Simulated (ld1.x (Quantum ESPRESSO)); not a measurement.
Building the ultrasoft potential for cobalt (Co) (PBE, scalar-relativistic).

ld1.x (Quantum ESPRESSO) 7.5 was run on this input:

```
&input
   title='Co', zed=27., rel=1, dft='PBE', iswitch=3,
   config='[Ar] 3d7 4s2 4p0',
   nld=3, rlderiv=1.60, eminld=-10.0, emaxld=5.0, deld=0.04
 /
 &inputp
   pseudotype=3, tm=.true., lloc=-1, rcloc=1.30,
   nlcc=.false.,
   which_augfun='PSQ', rmatch_augfun=0.70,
   file_pseudopw='Co.UPF', file_wfcaegen='ae.wfc', file_wfcncgen='nc.wfc', file_beta='beta', file_chi='chi', file_wfcusgen='us.wfc'
 /
6
3S  1  0   2.00   0.00  1.15  1.45  0.0
4S  2  0   2.00   0.00  1.15  1.45  0.0
3P  2  1   6.00   0.00  1.30  1.40  0.0
4P  3  1   0.00   0.00  1.30  1.40  0.0
3D  3  2   7.00   0.00  0.90  1.10  0.0
3D  3  2   0.00   3.15  0.90  1.10  0.0
 &test
   configts(1)='3s2 3p6 3d7 4s2 4p0'
 /
```

Command:

```bash
ld1.x < Co.in > Co.out
```

Resulting log (shortened: banner, matrices, multipoles, cross overlaps and the repeated all-electron block are left out):

```
[... start of the log left out ...]

     normalization and overlap integrals

     s(1S/1S) =  1.000000  <r> =   0.0562  <r2> =    0.0042  r(max) =   0.0366
     s(2S/2S) =  1.000000  <r> =   0.2555  <r2> =    0.0770  r(max) =   0.2131
     s(2P/2P) =  1.000000  <r> =   0.2250  <r2> =    0.0622  r(max) =   0.1723
     s(3S/3S) =  1.000000  <r> =   0.7736  <r2> =    0.6913  r(max) =   0.6648
     s(3P/3P) =  1.000000  <r> =   0.8160  <r2> =    0.7864  r(max) =   0.6816
     s(3D/3D) =  1.000000  <r> =   1.0711  <r2> =    1.5569  r(max) =   0.6648
     s(4S/4S) =  1.000000  <r> =   2.8937  <r2> =    9.7888  r(max) =   2.3202
     s(4P/4P) =  1.000000  <r> =   4.4224  <r2> =   23.7598  r(max) =   3.2517

     ------------------------ End of All-electron run ------------------------

     --------------------- Generating US pseudopotential ---------------------

      Generating local potential from pseudized AE potential:
      Matching radius rcloc =   1.3000

      Local pseudo, rcloc= 1.289 Estimated cut-off energy=    14.97 Ry
      Wfc-us  3S rcutus= 1.461  Estimated cut-off energy=    26.14 Ry
      Wfc-us  4S rcutus= 1.461  Estimated cut-off energy=    53.95 Ry
      Wfc-us  3P rcutus= 1.390  Estimated cut-off energy=    43.83 Ry
      Wfc-us  4P rcutus= 1.390  Estimated cut-off energy=    82.31 Ry
      Wfc-us  3D rcutus= 1.110  Estimated cut-off energy=    92.87 Ry
      Wfc-us  3D rcutus= 1.110  Estimated cut-off energy=   137.53 Ry

     Q pseudized with Bessel functions
     Expected ecutrho=     791.8408 due to l1=  2   l2=  2

 %%%%%%%%%%%%%%%%%%%%%%%%%%%%%%%%%%%%%%%%%%%%%%%%%%%%%%%%%%%%%%%%%%%%%%%%%%%%%%
     Error in routine chargeps (1):
     negative rho
 %%%%%%%%%%%%%%%%%%%%%%%%%%%%%%%%%%%%%%%%%%%%%%%%%%%%%%%%%%%%%%%%%%%%%%%%%%%%%%

     stopping ...
```

The run stopped because the spherical valence density built from the smooth waves and the augmentation charge turned negative at some radius.

The run took about 0.68 s on one core of a shared server CPU.
